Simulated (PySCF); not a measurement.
**Spin states and ions at one geometry of [Tl(CCH)2]−**

PySCF 2.14.0, RKS BP86, Tl def2-SVP with ECP60, C def2-SVP, H def2-SVP; non-relativistic Hamiltonian with scalar-relativistic core potentials where named; density fitting; no spin-orbit coupling; singlets restricted, open shells unrestricted. The geometry is relaxed for charge -1, singlet, vacuum:

```xyz
7

Tl   -1.4077   -1.2575    0.0000
C    -0.1983   -0.1771    1.8312
C     0.2331    0.2082    2.9349
H     0.6348    0.5671    3.8761
C    -0.1983   -0.1771   -1.8312
C     0.2331    0.2082   -2.9349
H     0.6348    0.5671   -3.8761
```

Energies count from the relaxed state; an electron taken off or put on is at rest in vacuum. Charges and spins are Mulliken's.

| state | energy (eV) | spin squared | charge on Tl1 (e) | spin on Tl1 (e) | dipole about the centre of mass (D) |
| --- | --- | --- | --- | --- | --- |
| charge -1, singlet, vacuum | 0.00 | 0.00 | -0.03 | 0.00 | 4.40 |
| charge 0, doublet, vacuum | 3.27 | 0.75 | 0.46 | 0.36 | 2.27 |

Q: What does the state charge -1, triplet, vacuum give?

A: energy (eV) 2.62, spin squared 2.00, charge on Tl1 (e) -0.26, spin on Tl1 (e) 1.40, dipole about the centre of mass (D) 3.71.

With an electron taken off (doublet) the charges change, summed by element, by Tl +0.49 e, C +0.33 e, H +0.18 e. The vertical ionisation energy is 3.27 eV, against −ε(HOMO) = 0.70 eV of the relaxed state. The level lies 2.6 eV too high, as is usual for semilocal functionals and global hybrids, which keep a self-interaction error.

Open shells may have lower solutions than those found.

Cost: 4 timed runs behind this (inputs of 7 atoms) took 3 to 65 s of wall time each, on 2 threads of Arm Neoverse V2. The hosts were shared with other jobs.
